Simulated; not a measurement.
`C[SiH2]BO` + `CC[SeH]` → `CC[Se][SiH2]C` + `BO`  (cleavage of the Si–B bond)

Computed with an electronic-structure code on PBE0-D4/def2-TZVP structures; ΔE is electronic, products minus reactants. CCSD(T)/CBS is the MP2 limit (def2-TZVPP, def2-QZVPP) plus CCSD(T) − MP2 in def2-TZVPP, frozen cores. This one scheme is used for every species. DFT in def2-TZVPP. For Se outer-core shells are correlated without core-valence functions, which leaves a few kJ/mol of doubt a bond. Scalar relativity is left out up to krypton. One conformer a species, not always the lowest.

```csv
level,ΔE (kJ/mol),difference from CCSD(T)/CBS
PBE-D4,-81.2,10.6
ωB97X-V,-84.8,7.0
ωB97M-V,-89.5,2.3
B2PLYP,-87.0,4.8
PBE,-76.1,15.7
r2SCAN,-85.7,6.1
PBE0,-81.1,10.7
HF/def2-TZVPP,-89.2,2.6
MP2/def2-TZVPP,-99.3,-7.5
SCS-MP2/def2-TZVPP,-94.4,-2.6
CCSD(T)/def2-TZVPP,-86.7,5.1
HF/def2-QZVPP,-89.2,2.6
MP2/def2-QZVPP,-102.3,-10.5
HF/CBS(def2),-89.2,2.6
MP2/CBS(def2),-104.4,-12.6
CCSD/CBS(def2),-90.7,1.1
CCSD(T)/CBS,-91.8,0
```

Largest T1 diagnostic among the species: 0.014.

From PBE to PBE0 (25 % exact exchange), in def2-TZVPP and without D4, ΔE moves by −5.0 kJ/mol. The D4 term adds −8.3 kJ/mol with B3LYP and −4.6 kJ/mol with PBE0; it sums over pairs of atoms, weighted by their polarisabilities, and B3LYP, whose exchange is more repulsive, gets the larger term.

B3LYP here is the variant with VWN-RPA as its local correlation; programs differ in this.

CCSD(T)/CBS has its own doubt, a few kJ/mol and more with outer-core shells, so smaller differences from it don't rank the levels.

Wall-clock times of runs on species here (5 to 15 atoms): PBE-D4/def2-TZVPP single point (4 runs), 0.75 to 6 s each on 2 threads, plus one NVIDIA H100 GPU for one of the runs; PBE0-D4/def2-TZVP vibrational analysis (3 runs), 13 s to 2.9 min each on 2 threads. They ran on AMD EPYC 7R13 or Arm Neoverse V1 (where recorded). Some hosts and some GPUs were shared with other jobs. The program was a development build.
